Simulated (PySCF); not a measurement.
Computed with core-valence-separated Tamm–Dancoff BHandHLYP/aug-pcX-1 (pcseg-1 on H) in PySCF, non-relativistic, gas phase, PBE0-D3(BJ)/def2-SVP geometry. No empirical shift is added; at this level the pattern usually sits a few eV under experiment.

Main lines of an unknown, eV (oscillator strength): C K: 282.1 (0.057), 282.2 (0.059), 282.7 (0.014), 282.8 (0.092), 283.0 (0.066); N K: 396.1 (0.061). Listed: the first five lines at most of each edge with a tenth or more of its strongest line's intensity; roots within 0.03 eV on the same or equivalent atoms are summed. Only the lowest roots were sought, and the top ones are left out.

Question: Which candidate gives them?
A. `C=C(/C=N\C)C=C`
B. `Cc1cccn1C`
C. `C=C1C[C@@H]1/C=N/C`
D. `N[C@H]1C=CC=CC1`

Answer: A. 

- `C=CC(=C)/C=N\C`: C K: 282.1 (0.057), 282.2 (0.059), 282.7 (0.014), 282.8 (0.092), 283.0 (0.066); N K: 396.1 (0.061). First C line listed at 282.1 eV, hole on the terminal =CH2 carbon (1s→π*); first N line listed at 396.1 eV, hole on the imine nitrogen.
- `C=C1C[C@@H]1/C=N/C`: C K: 282.7 (0.057), 282.9 (0.061), 283.2 (0.067), 285.8 (0.008), 285.9 (0.007); N K: 396.3 (0.059), 401.4 (0.006). First C line listed at 282.7 eV, hole on the terminal =CH2 carbon (1s→π*); first N line listed at 396.3 eV, hole on the imine nitrogen.
- `N[C@H]1C=CC=CC1`: C K: 282.2 (0.057), 282.3 (0.057), 282.7 (0.101), 285.5 (0.018), 285.8 (0.020); N K: 399.2 (0.013), 400.0 (0.007), 400.1 (0.033), 401.2 (0.008), 401.7 (0.005). First C line listed at 282.2 eV, hole on the alkene CH carbon (1s→π*); first N line listed at 399.2 eV, hole on the primary amine nitrogen.
- `Cc1cccn1C`: C K: 283.8 (0.050), 284.0 (0.062), 284.3 (0.059), 284.4 (0.066), 285.4 (0.012); N K: 400.2 (0.039), 402.5 (0.009), 403.4 (0.005). First C line listed at 283.8 eV, hole on the aromatic CH carbon (1s→π*); first N line listed at 400.2 eV, hole on the pyrrole-type nitrogen (1s→π*).

One conformer each; other structures than these candidates weren't tested.

Shape of the structure used: `[CH2:1]=[CH:2][C:3](=[CH2:4])/[CH:5]=[N:6]\[CH3:7]`: C1–C2–C3–C4 -173°, C2–C3–C5–N6 -123°.

Cost: 4 timed runs behind this (inputs of 16 atoms) needed 52 to 95 s of wall time each, on one thread (processor not recorded).
